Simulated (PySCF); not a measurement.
This PySCF input asks for the NMR shieldings of SMILES [SiH3][Si]([SiH3])([SiH3])[SiH2]Br, BrH₁₁Si₅; the geometry comes from GFN2-xTB.

```python
import basis_set_exchange as bse
import numpy as np
from pyscf import gto, dft
from pyscf.prop import nmr

atoms = """
Si    1.889884    0.567448    1.291589
Si    0.024702    0.092534   -0.061640
Si   -1.109532    2.036609   -0.698881
Si    0.637032   -1.215657   -1.918597
Si   -1.494575   -1.153661    1.224331
Br   -0.466485   -3.043345    1.869082
H     2.837978    1.414771    0.564927
H     2.594851   -0.640569    1.712459
H     1.497009    1.296813    2.500646
H    -1.549716    2.819783    0.457009
H    -0.252425    2.896414   -1.511134
H    -2.308115    1.740559   -1.485602
H    -0.536471   -1.599277   -2.708039
H     1.330812   -2.441315   -1.532096
H     1.521911   -0.454073   -2.802499
H    -1.932784   -0.616831    2.510923
H    -2.691072   -1.688173    0.577610
"""
names = dict.fromkeys(["Si", "Br", "H"], "pcSseg-1")
basis = {el: gto.basis.parse(bse.get_basis(n, elements=[el], fmt="nwchem")) for el, n in names.items()}
mol = gto.M(atom=atoms, basis=basis, charge=0, verbose=0)
mf = dft.RKS(mol, xc="PBE0")
mf.grids.level = 2
mf.grids.alignment = dft.numint.BLKSIZE   # the property module wants whole blocks of grid points
mf.conv_tol = 1e-9
mf.kernel()

calc = nmr.RKS(mf)   # GIAO
C = mf.mo_coeff
Co = C[:, mf.mo_occ > 0]
resp = mf.gen_response(singlet=True, hermi=2)
def vind(x):   # induced exchange potential for any number of trial vectors
    d = np.einsum("pi,xij,qj->xpq", C, 2 * x.reshape(-1, C.shape[1], Co.shape[1]), Co, optimize=True)
    return np.einsum("xpq,pi,qj->xij", resp(d - d.transpose(0, 2, 1)), C, Co, optimize=True).ravel()
mo1, _ = nmr.rhf.solve_mo1(calc, with_cphf=vind)
sigma = calc.kernel(mo1)
for i, s in enumerate(sigma):   # ppm
    print("%2d %-2s %9.2f" % (i, mol.atom_pure_symbol(i), np.trace(s) / 3))
```

Task: What does it print?

Result: 
```
 0 Si    457.41
 1 Si    498.85
 2 Si    461.87
 3 Si    457.46
 4 Si    375.22
 5 Br   2831.09
 6 H      28.06
 7 H      27.83
 8 H      27.97
 9 H      28.13
10 H      28.14
11 H      28.13
12 H      27.97
13 H      27.83
14 H      28.06
15 H      26.14
16 H      26.14
```

These numbers come from an equivalent density-fitted implementation of the same equations, which agrees with the script to about 0.01 ppm for H and up to a few tenths of a ppm for heavy atoms, so last digits may differ.

Relativistic effects, spin–orbit coupling among them, are left out; they matter for Br and for the light atoms bonded to it.

Size and cost of the density-fitted run: 216 basis functions, 46 s wall time on 1 thread of an Arm Neoverse V1, shared host.
